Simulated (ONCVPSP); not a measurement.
**tungsten ONCV: all-electron and pseudo phase curves**

```json
{"Element": "tungsten (W)", "Generator": "ONCVPSP 4.0.1", "Type": "optimised norm-conserving Vanderbilt (ONCV)", "Functional": "PBE", "Relativity": "non-relativistic", "Frozen core": "[Kr] 4d10 4f14", "Valence charge": "14", "Reference configuration": "5s2 5p6 5d4 6s0.5 (charge +1.5)", "Partial waves": "5s+6s: rc 2.10 bohr, ncon 4, nbas 9, qcut 5.9 1/bohr, 2 projectors; 5p: rc 1.60 bohr, ncon 4, nbas 7, qcut 6.8 1/bohr, 2 projectors, debl 1.5 Ha; 5d: rc 2.35 bohr, ncon 4, nbas 9, qcut 7.2 1/bohr, 2 projectors, debl 0.4 Ha; f scattering state at 0.14 Ha: rc 1.95 bohr, ncon 4, nbas 8, qcut 5.5 1/bohr, 2 projectors, debl 3.3 Ha", "Local potential": "polynomial inside 1.20 bohr (lpopt 5, dvloc0 3 Ha)", "Core correction": "Teter function, fcfact 5.5, rcfact 1.45"}
```

In the p channel the program set the typed energies aside and used -1.904, 0.250 Ha. In the d channel the program set the typed energies aside and used -0.607, 0.250 Ha.

The phase is arctan(r·R′/R) of the radial function R(r), unwrapped; energies in Ha, scanned from -4 to 5 Ha. A pole is an energy at which the radial function vanishes at the test radius. The pseudo phase is shifted by a multiple of π to meet the all-electron one at the reference energy, and phase errors are pseudo minus all-electron; the curves can meet again beyond the range given. Levels narrower than the energy grid can be missing from the lists of poles.

```tsv
channel	radius (bohr)	reference energy (Ha)	poles, all-electron	poles, pseudo	unbroken range about the reference energy with phases within 0.05 rad	phase error 1 Ha above the reference energy (rad)
s	2.14	-0.51	-2.65, 2.98	-2.65, 2.36, 3.60	below 2.3	-0.003
p	1.62	-1.90	-0.59	-0.59	the whole range	-0.000
d	2.38	-0.61	-0.17, 3.96	-0.17, 3.94	the whole range	-0.000
f	1.98	0.14	-1.93, 2.89	2.89	-1.7 to 4.8	-0.006
```

Note: no bound ghost flagged; GHOST(+) flagged for s at 75.3 eV.

Phases in the f channel:

| E (Ha) | all-electron | pseudo |
| --- | --- | --- |
| -3.98 | 1.356 | -1.778 |
| -3.50 | 1.339 | -1.794 |
| -3.02 | 1.316 | -1.813 |
| -2.54 | 1.283 | -1.837 |
| -2.06 | 1.152 | -1.870 |
| -1.58 | -1.889 | -1.915 |
| -1.10 | -1.975 | -1.984 |
| -0.62 | -2.098 | -2.103 |
| -0.14 | -2.343 | -2.344 |
| 0.34 | -2.940 | -2.941 |
| 0.82 | -3.842 | -3.848 |
| 1.30 | -4.304 | -4.309 |
| 1.78 | -4.504 | -4.508 |
| 2.26 | -4.615 | -4.617 |
| 2.74 | -4.691 | -4.692 |
| 3.22 | -4.756 | -4.756 |
| 3.70 | -4.823 | -4.824 |
| 4.18 | -4.911 | -4.915 |
| 4.66 | -5.068 | -5.092 |

Cost: the ONCVPSP run behind this took 5.9 s of wall time on one thread (processor not recorded).
